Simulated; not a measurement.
Reactions of C$_{4}$H$_{8}$, SMILES `C=CCC`.

Gas-phase electronic energies from the program, PBE0-D4/def2-TZVP geometries. CCSD(T)/CBS is the MP2 limit (def2-TZVPP, def2-QZVPP) plus CCSD(T) − MP2 in def2-TZVPP, frozen cores. This one scheme is used for every species, atoms too. Double bonds are as drawn, so ΔE can hold a change between cis and trans. DFT in def2-TZVPP. Open shells (•) are unrestricted, without spin–orbit coupling. Spin–orbit coupling would lower the free atoms: a little for C. Elements past krypton have def2 core potentials. Bonds to I, Se are less sure, by a few kJ/mol each and by 10 to 20 or more in all where they break to atoms, as the def2 sets lack core-valence functions. Scalar relativity is left out up to krypton. One conformer a species, not always the lowest.

```
                                     reaction  ωB97M-V (kJ/mol)  ωB97X-V (kJ/mol)  HF/CBS(def2) (kJ/mol)  PBE-D4 (kJ/mol)  CCSD(T)/CBS(def2) (kJ/mol)
                          `C=CCC` → `C=C(C)C`               -16               -16                    -12              -18                         -15
                        `C=CCC` → 4 C• + 8 H•              4841              4829                   3680             4922                        4828
            `C=CCC` + CH₃NH₂ → `C=CNC` + `CC`                -3                -4                      0              -13                           3
  `C=CCC` + `OB[SiH3]` → `COB[SiH3]` + `C=CC`                44                42                     38               41                          46
                 `C=CCC` + HI → `CCI` + `C=C`                13                14                     13               11                           6
            `C=CCC` + `CBO` → `CBOCC` + `C=C`                46                44                     39               48                          48
`C=CCC` + `N=C[SeH]` → `C=C/N=C\[SeH]` + `CC`                -1                -1                     10              -15                          -3
            `C=CCC` + `CCS` → `C=CCSCC` + CH₄               -12               -10                      6              -18                         -13
  `C=CCC` + `CC(=N)O` → `C/N=C(\C)O` + `C=CC`                31                30                     36               26                          33
         `C=CCC` → `C=CC` + `[CH2]` (triplet)               436               445                    288              439                         435
```

Largest T1 diagnostic: 0.014, for `OB[SiH3]`.

Wall times of runs on species here (2 to 16 atoms): PBE0-D4/def2-TZVPP single point (21 runs), 0.25 to 4.7 s each on 2 to 4 threads, plus one NVIDIA H100 GPU for one of the runs; wB97X-V/def2-TZVPP single point (21 runs), 0.75 to 13 s each on 2 to 4 threads, plus one NVIDIA H100 GPU for one of the runs; MP2/def2-QZVPP single point (15 runs), 4.9 to 46 s each on 2 to 4 threads, plus one NVIDIA H100 GPU for one of the runs; PBE0-D4/def2-TZVP vibrational analysis (20 runs), 1.7 s to 5 min each on 2 to 4 threads, plus one NVIDIA H100 GPU for one of the runs. They ran on various AMD EPYC, Arm Neoverse and Intel Xeon processors (where recorded). Some hosts and some GPUs were shared with other jobs. The program was a development build.
